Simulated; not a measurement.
Values are calculated unless marked as measured or tabulated.
Kinetic energies: the exact non-interacting value of the Kohn-Sham orbitals and orbital-free approximations, in hartree. Species: Eu2+ [Xe] 4f7; Cr [Ar] 3d5 4s1; K [Ar] 4s1; Xe [Xe]; Al2+ [Ne] 3s1. Code: a radial shooting solver on a logarithmic mesh with Libxc functionals. Model: non-relativistic Kohn-Sham, LDA (Slater exchange, Perdew-Wang correlation), spin-polarised, spherical densities, point nucleus. Every spin shell is full or empty, so the densities are truly spherical. Functionals are evaluated on that one density, not self-consistently.

exact: Eu2+ 10414.9; Cr 1040.86; K 597.177; Xe 7225.10; Al2+ 239.798
Thomas-Fermi: Eu2+ 9892.4; Cr 970.98; K 555.37; Xe 6850.1; Al2+ 221.26
TF + vW: Eu2+ 13898; Cr 1526.0; K 898.06; Xe 9774.6; Al2+ 376.76
TF + vW/9: Eu2+ 10338; Cr 1032.6; K 593.45; Xe 7175.1; Al2+ 238.54
TF + vW/5: Eu2+ 10694; Cr 1082.0; K 623.91; Xe 7435.0; Al2+ 252.36
LC94: Eu2+ 10413; Cr 1040.5; K 597.80; Xe 7228.6; Al2+ 240.08
APBEK: Eu2+ 10417; Cr 1041.5; K 598.52; Xe 7232.1; Al2+ 240.39
revAPBEK: Eu2+ 10434; Cr 1044.4; K 600.43; Xe 7244.4; Al2+ 241.36
Perdew 92: Eu2+ 10338; Cr 1032.8; K 593.52; Xe 7175.7; Al2+ 238.57
Thakkar: Eu2+ 10339; Cr 1036.7; K 596.15; Xe 7180.4; Al2+ 239.74
Pearson: Eu2+ 10318; Cr 1026.6; K 588.70; Xe 7159.2; Al2+ 235.38
PG1: Eu2+ 11836; Cr 1254.8; K 733.48; Xe 8277.7; Al2+ 304.89
DePristo-Kress: Eu2+ 10393; Cr 1039.8; K 597.39; Xe 7216.2; Al2+ 239.83

Timing: 5 timed runs behind this needed 0.17 to 0.38 s of wall time each (median 0.25 s), on one thread (processor not recorded).
